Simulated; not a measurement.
Tc4+, configuration [Kr] 4d3. Calculated with a radial shooting solver on a logarithmic mesh with Libxc functionals: scalar-relativistic Kohn-Sham, PBEsol, spin-polarised, spherical densities, finite nucleus; open shells are filled with parallel spins first (spin-orbit coupling, left out, can overturn this in heavy ions); Fermi nuclear charge, rms radius 4.4112 fm.

Normalised radial functions P(r) = r R(r), r in bohr:

```
   r/bohr * 4s up, o 4s down (the largest magnitude, 1.15, reaches the edge; | marks zero, & curves that meet)
 0.004705                             |  &
 0.006225                             |   &
 0.008237                             |    &
   0.0109                             |    &
  0.01431                             |     &
  0.01893                             |     &
  0.02504                             |    &
  0.03314                             |  &
  0.04384                             &
  0.05801                         &   |
  0.07614                     &       |
   0.1007                   &         |
   0.1333                      &      |
   0.1764                             &
   0.2334                             |         &
   0.3088                             |              &
   0.4053                             |         &
   0.5363                        &    |
   0.7096         &                   |
   0.9388  &                          |
    1.242       &                     |
     1.63                 &           |
    2.157                         &   |
    2.854                            &|
    3.777                             &
    4.997                             &
    6.612                             &
```

4s up: eigenvalue -120.12 eV, 3 radial nodes at r = 0.0434, 0.175, 0.496 bohr, <r> = 1.05 bohr, 90 % of the charge inside 1.51 bohr. 4s down: eigenvalue -117.68 eV, 3 radial nodes at r = 0.0434, 0.174, 0.496 bohr, <r> = 1.04 bohr, 90 % of the charge inside 1.51 bohr.

Timing: the run behind this took 0.15 s of wall time on one thread (processor not recorded).
